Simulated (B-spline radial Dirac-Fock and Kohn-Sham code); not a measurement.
# Ionisation of each subshell: Ra¹⁴⁺

System: Ra¹⁴⁺, configuration [Xe] 4f14 5d6; nuclear rms radius 5.7211 fm (A = 226).

The computed values come from an atomic code on a B-spline grid: ΔSCF Dirac-Fock with Breit, self-energy and vacuum polarisation, finite nucleus, configuration average. The model has no electron correlation. Energies are counted from the vacuum level.

All terms are in eV, carry their sign (relaxation lowers the binding energy) and add up to the binding energy; ⟨r⟩ is the mean radius of the orbital in the initial state.

```
subshell  −ε (Koopmans)  relaxation    Breit      QED  binding energy  ⟨r⟩ (bohr)
      1s       104899.3      -93.29  -411.28  -218.74        104176.0       0.015
      2s        19641.8      -53.17   -49.86   -35.17         19503.6       0.060
   2p1/2        18892.5      -58.63   -82.42    -2.03         18749.4       0.049
   2p3/2        15812.9      -53.41   -45.55    -4.36         15709.6       0.059
      3s         5135.8      -27.21    -9.69    -8.28          5090.6       0.157
   3p1/2         4797.3      -28.65   -16.41    -0.72          4751.6       0.148
   3p3/2         4088.2      -25.81    -8.43    -1.15          4052.8       0.165
   3d3/2         3548.0      -29.28    -7.24     0.59          3512.1       0.143
   3d5/2         3402.1      -28.32    -4.75     0.22          3369.3       0.148
      4s         1485.6       -9.22    -2.20    -2.16          1472.0       0.343
   4p1/2         1334.2       -9.31    -3.78    -0.14          1320.9       0.343
   4p3/2         1150.9       -7.89    -1.69    -0.26          1141.0       0.376
   4d3/2          906.3       -8.15    -1.19     0.17           897.2       0.376
   4d5/2          871.9       -7.70    -0.61     0.08           863.7       0.387
   4f5/2          551.0       -8.19     0.00     0.14           543.0       0.381
   4f7/2          542.6       -7.96     0.25     0.11           535.0       0.386
      5s          501.3       -1.50    -0.52    -0.53           498.7       0.722
   5p1/2          440.1       -1.41    -0.84    -0.02           437.8       0.750
   5p3/2          396.8       -1.10    -0.35    -0.05           395.3       0.815
      5d          302.7       -0.83    -0.12     0.03           301.8       0.917
```

For the deepest level, K (1s), the Breit terms make up -0.395 % of the binding energy, QED -0.210 % and orbital relaxation -0.090 %.

Going to the tabulated ground configuration of the next ion removes an electron from O4,5 (5d), computed at 301.8 eV. NIST lists 299 ± 3 eV as the ionisation energy of this species (theoretical), -2.82 eV from the computed value, within the stated uncertainty.
